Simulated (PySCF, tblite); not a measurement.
Isomers of C8H4Cl2O2, one GFN2-xTB conformer each. Single-point energies are computed at PBE0/pcSseg-1 (PySCF, gas phase, no added dispersion term), electronic only.

**Question.** Rank them by PBE0/pcSseg-1 energy, lowest first (kJ/mol).
A. `[O:1]=[C:2]([Cl:3])[c:4]1[cH:5][cH:6][cH:7][c:8]([C:9](=[O:10])[Cl:11])[cH:12]1` with O1–C2–C4–C5 180°, C7–C8–C9–O10 0° (isophthaloyl dichloride)
B. `[O:1]=[C:2]([Cl:3])[c:4]1[cH:5][cH:6][c:7]([C:8](=[O:9])[Cl:10])[cH:11][cH:12]1` with O1–C2–C4–C5 180°, C6–C7–C8–O9 0°
C. `[O:1]=[C:2]([Cl:3])[c:4]1[cH:5][cH:6][cH:7][cH:8][c:9]1[C:10](=[O:11])[Cl:12]` with O1–C2–C4–C5 133°, C8–C9–C10–O11 133° (phthaloyl dichloride)

**Answer.** A (0.0), B (2.1), C (36.1).

Neighbours about 10 kJ/mol apart or less (O=C(Cl)c1cccc(C(=O)Cl)c1 and O=C(Cl)c1ccc(C(=O)Cl)cc1) can change places with a better method, another conformer or zero-point energy. GFN2-xTB itself gives, in the same order: 0.0, 0.1, 13.0. Both levels put the same isomer lowest; measured from each level's own lowest isomer, the values differ by up to 23.1 kJ/mol (O=C(Cl)c1ccccc1C(=O)Cl: 13.0 against 36.1).

**Question.** Which frontier levels, dipoles and rotational constants go with these structures?

**Answer.** 
```
                  SMILES  HOMO (eV, PBE0/pcSseg-1)  LUMO (eV)  dipole (D)        A, B, C (MHz)
O=C(Cl)c1cccc(C(=O)Cl)c1                     -8.71      -2.89        3.58   1438, 386.9, 304.9
O=C(Cl)c1ccc(C(=O)Cl)cc1                     -8.64      -3.36        0.00   2180, 303.6, 266.5
  O=C(Cl)c1ccccc1C(=O)Cl                     -8.41      -2.69        5.89  973.6, 610.2, 405.3
```

**Question.** What happens when harmonic zero-point energies from GFN2-xTB frequencies are added?

**Answer.** 
```json
{"SMILES": "O=C(Cl)c1cccc(C(=O)Cl)c1", "ZPE (kJ/mol)": "255.1", "electronic (kJ/mol)": "0.0", "with ZPE (kJ/mol)": "0.0"}
{"SMILES": "O=C(Cl)c1ccc(C(=O)Cl)cc1", "ZPE (kJ/mol)": "255.2", "electronic (kJ/mol)": "2.1", "with ZPE (kJ/mol)": "2.1"}
{"SMILES": "O=C(Cl)c1ccccc1C(=O)Cl", "ZPE (kJ/mol)": "255.1", "electronic (kJ/mol)": "36.1", "with ZPE (kJ/mol)": "36.1"}
```

The zero-point energies span 0.1 kJ/mol. The order is unchanged.

Wall time of the runs with 16 atoms in the input, where recorded: PBE0/pcSseg-1 NMR shielding in PySCF (3 runs), 92 s to 2.6 min each. They ran on one thread of Intel Xeon Platinum 8259CL (where recorded). The times give a sense of scale. Some hosts were shared, so the times are rough.
